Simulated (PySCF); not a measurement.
AlCl2H4NO, neutral, multiplicity 1. Atoms are numbered in the order given.

```xyz
9

Al    -0.2222    -0.2169     0.0000
Cl     0.0271     0.9082    -1.7959
Cl     0.0271     0.9082     1.7959
O     -1.3360    -1.5236     0.0000
H     -2.2918    -1.4330     0.0000
N      1.4109    -1.3760     0.0000
H      1.0876    -2.3480     0.0000
H      1.9910    -1.2280     0.8294
H      1.9910    -1.2280    -0.8294
```
Charge 0, spin multiplicity 1.

Coordinates come from a r2SCAN-D4/def2-SVP optimisation. The structure was generated by enumeration; whether it is a known compound was not checked. Other conformers were not sampled.

All values below come from PBE/def2-TZVP (PySCF).

Symmetry labels are those of the subgroup Cs that the program uses (full group Cs).

Computed valence orbital energies around the gap with their symmetry:
```
orbital  symmetry  energy (eV)
-------  --------  -----------
HOMO−7         A'        -9.27
HOMO−6         A"        -8.54
HOMO−5         A'        -7.85
HOMO−4         A'        -7.40
HOMO−3         A"        -7.30
HOMO−2         A'        -7.21
HOMO−1         A"        -7.13
HOMO           A"        -6.68
LUMO           A'        -1.12
LUMO+1         A'         0.00
LUMO+2         A"         0.84
LUMO+3         A'         0.93
```
